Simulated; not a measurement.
Species: Rg+. Configuration: [Rn] 5f14 6d7 7s1 7p2 (not the ground configuration).

Calculated with a radial shooting solver on a logarithmic mesh with Libxc functionals: scalar-relativistic Kohn-Sham, PBEsol, spin-unpolarised, spherical densities, finite nucleus; Fermi nuclear charge, rms radius 6.05 fm (estimated from 0.836 A^(1/3) + 0.57 fm).

Energy parts (eV):
| part | energy |
|---|---|
| total | -1245459.20 |
| kinetic | 1634875.11 |
| electron-nucleus | -3305768.89 |
| Hartree | 443396.07 |
| exchange-correlation | -17961.49 |

Orbitals (lengths in bohr, moments of r in powers of bohr; r(max) is where P^2 peaks):
orbital  occ.  eigenvalue (eV)      <r^2>   <1/r>    r(max)
1s          2        -187441.5  0.0001453   182.6  0.005405
2s          2        -37994.93   0.002115   43.14   0.03493
2p          6        -28748.50   0.002181   30.99   0.03225
3s          2        -10164.09    0.01375   15.41    0.1010
3p          6        -7693.904    0.01640   12.12    0.1093
3d         10        -6162.451    0.01400   10.92   0.09050
4s          2        -2894.302    0.06147   6.739    0.2239
4p          6        -2094.687    0.07748   5.501    0.2499
4d         10        -1511.985    0.08359   4.923    0.2527
4f         14        -966.6066    0.07578   4.565    0.2130
5s          2        -752.1596     0.2379   3.189    0.4466
5p          6        -486.6434     0.3188   2.613    0.5108
5d         10        -275.6167     0.4113   2.228    0.5625
5f         14         -82.4554     0.6183   1.781    0.6258
6s          2        -145.2014      1.002   1.439    0.8904
6p          6         -74.8095      1.571   1.109     1.081
6d          7         -22.6360      3.194  0.7701     1.401
7s          1         -21.5672      5.822  0.5589     2.023
7p          2          -9.8519      11.99  0.3818     2.817

The highest occupied level is 7p at -9.852 eV. The electron density at the nucleus is 3.691e+07 e/bohr^3 (large components only).

Run time: the calculation behind this took 0.19 s (wall time) on one thread (processor not recorded).
